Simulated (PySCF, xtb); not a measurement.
The same groups moved round the core (styrene silyl+mercapto). All species are isolated molecules in the gas phase. One relaxed conformer stands for each flexible species; it need not be the lowest. Strings in code marks are SMILES.

Quantity: electronic energy of isomers of C8H10SSi relative to `C=C(S)c1cccc([SiH3])c1` (C–C–S–H torsion 11°, S–C–C–C torsion 39°), in kcal/mol.

Level 1: PBE-D3(BJ)/def2-TZVP // B3LYP-D3(BJ)/def2-SVP (PySCF)
Level 2: PBE/6-31G* // B3LYP-D3(BJ)/def2-SVP (PySCF)
Level 3: HF/6-31G* // B3LYP-D3(BJ)/def2-SVP (PySCF)
Level 4: GFN2-xTB (xtb)

```csv
species,level 1,level 2,level 3,level 4
"`C=Cc1cc(S)ccc1[SiH3]` (C–C–C–C torsion -23°, C–C–S–H torsion 2°)",-0.21,0.07,1.18,___
"`C=Cc1ccc([SiH3])c(S)c1` (C–C–C–C torsion 1°, C–C–S–H torsion -147°)",-0.64,-0.41,0.50,-1.28
"`C=Cc1ccc(S)c([SiH3])c1` (C–C–C–C torsion 0°, C–C–S–H torsion -24°)",-0.99,-0.70,0.81,___
"`C=C([SiH3])c1ccc(S)cc1` (Si–C–C–C torsion -148°, C–C–S–H torsion -2°)",-0.11,0.09,0.70,-0.10
"`C=Cc1cc([SiH3])cc(S)c1` (C–C–C–C torsion -180°, C–C–S–H torsion 1°)",___,-0.46,0.02,___
"`C=C(S)c1ccc([SiH3])cc1` (C–C–S–H torsion -11°, S–C–C–C torsion -38°)",-0.08,-0.13,-0.03,-0.06
"`C=C([SiH3])c1ccccc1S` (Si–C–C–C torsion -98°, C–C–S–H torsion 22°)",0.88,___,2.71,___
"`C=C(S)c1ccccc1[SiH3]` (C–C–S–H torsion 8°, S–C–C–C torsion 60°)",0.08,1.00,___,0.46
```

Problem. Fill in the missing entries.

Solution. 
- `C=Cc1cc(S)ccc1[SiH3]` (C–C–C–C torsion -23°, C–C–S–H torsion 2°), level 4: -0.38
- `C=Cc1ccc(S)c([SiH3])c1` (C–C–C–C torsion 0°, C–C–S–H torsion -24°), level 4: -1.38
- `C=Cc1cc([SiH3])cc(S)c1` (C–C–C–C torsion -180°, C–C–S–H torsion 1°), level 1: -0.29
- `C=Cc1cc([SiH3])cc(S)c1` (C–C–C–C torsion -180°, C–C–S–H torsion 1°), level 4: -0.57
- `C=C([SiH3])c1ccccc1S` (Si–C–C–C torsion -98°, C–C–S–H torsion 22°), level 2: 2.24
- `C=C([SiH3])c1ccccc1S` (Si–C–C–C torsion -98°, C–C–S–H torsion 22°), level 4: 0.47
- `C=C(S)c1ccccc1[SiH3]` (C–C–S–H torsion 8°, S–C–C–C torsion 60°), level 3: 1.27
